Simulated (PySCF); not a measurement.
A run for PySCF: U-B3LYP/LANL2DZ on H6InN (SMILES N.[InH3]), a point of a bond scan (R = 2.090 Å).

```python
from pyscf import gto, scf, dft, mp
from pyscf.data.elements import chemcore

mol = gto.M(
    atom='''
    In   -0.31955275   -0.04954558    0.23611155
    H     0.71179326   -0.95313350    1.81287649
    H    -0.72353603    1.64023886    0.35273930
    H    -1.21100691   -1.05393768   -0.87234772
    N     1.61916781    0.25104651   -1.19637280
    H     1.35600044    0.69551979   -2.06912962
    H     2.04781425   -0.64205645   -1.41350722
    H     2.31473594    0.83317866   -0.74269321
    ''',
    basis='lanl2dz',
    ecp={'In': 'lanl2dz'},
    charge=0, spin=0, verbose=3, max_memory=1800)
mf = dft.UKS(mol, xc='b3lyp')
mf.conv_tol = 1e-8
mf.max_cycle = 100
mf.init_guess_breaksym = True
mf.kernel()
if not mf.converged:
    mf = mf.newton().run(mf.mo_coeff, mf.mo_occ)
for _ in range(4):
    mo, _, stable, _ = mf.stability(return_status=True)
    if stable:
        break
    mf.kernel(mf.make_rdm1(mo, mf.mo_occ))
```

Output:

```
converged SCF energy = -60.2048977376803  <S^2> = 1.6545298e-09  2S+1 = 1
<class 'pyscf.dft.uks.UKS'> wavefunction is stable in the internal stability analysis
```

Self-consistency was reached.

Cost: roughly 21 core-seconds.
